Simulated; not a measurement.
Ra IV, 85 electrons, occupied as [Hg] 6p4 7p1 (not the ground configuration).

Calculated with a radial shooting solver on a logarithmic mesh with Libxc functionals: scalar-relativistic Kohn-Sham, HCTH/407, spin-unpolarised, spherical densities, finite nucleus; Fermi nuclear charge, rms radius 5.7211 fm.

Energy parts (eV):
| part | energy |
|---|---|
| total | -679565.15 |
| kinetic | 784619.20 |
| electron-nucleus | -1705580.01 |
| Hartree | 253611.47 |
| exchange-correlation | -12215.81 |

Orbitals (lengths in bohr, moments of r in powers of bohr; r(90%) holds 90 % of the orbital's charge):
| orbital | occ. | eigenvalue (eV) | r(90%) |
|---|---|---|---|
| 1s | 2 | -104125.5 | 0.0269 |
| 2s | 2 | -19178.37 | 0.0954 |
| 2p | 6 | -16180.84 | 0.0922 |
| 3s | 2 | -4784.407 | 0.232 |
| 3p | 6 | -3941.556 | 0.241 |
| 3d | 10 | -3157.635 | 0.226 |
| 4s | 2 | -1198.511 | 0.492 |
| 4p | 6 | -922.3113 | 0.532 |
| 4d | 10 | -626.6599 | 0.569 |
| 4f | 14 | -306.6966 | 0.603 |
| 5s | 2 | -274.1804 | 1.03 |
| 5p | 6 | -191.3857 | 1.17 |
| 5d | 10 | -100.4772 | 1.44 |
| 6s | 2 | -63.6281 | 2.29 |
| 6p | 4 | -43.5080 | 2.76 |
| 6d | 0 | -23.1311 | 3.93 |
| 7s | 0 | -22.0370 | 4.90 |
| 7p | 1 | -16.8379 | 5.94 |

The highest occupied level is 7p at -16.838 eV. The configuration is held as typed, so some empty levels lie below it. Summed over all electrons, <r^2> = 65.15 bohr^2, which gives a Langevin (diamagnetic) susceptibility term of -51.6 x 10^-6 cm^3/mol. The electron density at the nucleus is 4.845e+06 e/bohr^3 (large components only). The density falls to 0.001 e/bohr^3 at r = 4.76 bohr.

Cost: the calculation behind this took 0.24 s of wall time on one thread (processor not recorded).
